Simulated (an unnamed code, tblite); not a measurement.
Species of one formula, C12H14CoN2O4S2⁻ (singlet), each relaxed with PBE-D4/def2-SVP in the unnamed code.

The xTB rows come from tblite. Correlated methods freeze 33 core orbitals; core or outer-core shells of Co are correlated, in sets that lack core-valence functions. Single mean-field runs in def2-TZVP are fitted with def2-universal-jkfit.

Run but left out: HF/STO-3G (A: restricted singlet, unstable in another Hartree–Fock run and untested here); HF/def2-SVP, MP2/def2-SVP (A: restricted singlet, unstable towards broken spin symmetry).

A: The restricted singlet is unstable towards broken spin symmetry in Hartree–Fock (as tested in another run); at PBE-D4/def2-SVP, PBE-D4/def2-TZVP, r2SCAN-D4/def2-TZVP, PBE0-D4/def2-SVP and others this wasn't settled. B: The restricted singlet is unstable towards broken spin symmetry in Hartree–Fock (as tested in another run); at PBE-D4/def2-SVP, PBE-D4/def2-TZVP, r2SCAN-D4/def2-TZVP, PBE0-D4/def2-SVP and others this wasn't settled.

Other spin states weren't relaxed.

A: cis-[Co(NCS)2(acac)2]- (C12H14CoN2O4S2⁻)

B: trans-[Co(NCS)2(acac)2]- (C₁₂H₁₄CoN₂O₄S₂⁻)

Question: Estimate which lies lowest at each level, and how far above it the others are (eV).

Answer: 
| level | A | B |
| --- | --- | --- |
| GFN1-xTB | 0.00 | 0.15 |
| GFN2-xTB | 0.00 | 0.00 |
| PBE-D4/def2-SVP | 0.02 | 0.00 |
| PBE-D4/def2-TZVP | 0.04 | 0.00 |
| r2SCAN-D4/def2-TZVP | 0.07 | 0.00 |
| PBE0-D4/def2-SVP | 0.10 | 0.00 |
| PBE0-D4/def2-TZVP | 0.13 | 0.00 |
| ωB97X-V/def2-TZVP | 0.15 | 0.00 |
| RPA@PBE/def2-SVP | 0.05 | 0.00 |
Point groups (tolerance 0.1 Å): A not assigned, B not assigned. A and B have the same bonds, so they are conformers or stereoisomers.

Time and hardware: inputs of 35 atoms, on AMD EPYC 7R13; wB97X-V/def2-TZVP single point in the unnamed code (2 runs), 13 to 15 s each on one NVIDIA H100 GPU, with 2 threads. The times give a sense of scale. The hosts and some GPUs were shared with other jobs. The unnamed code was a development build.
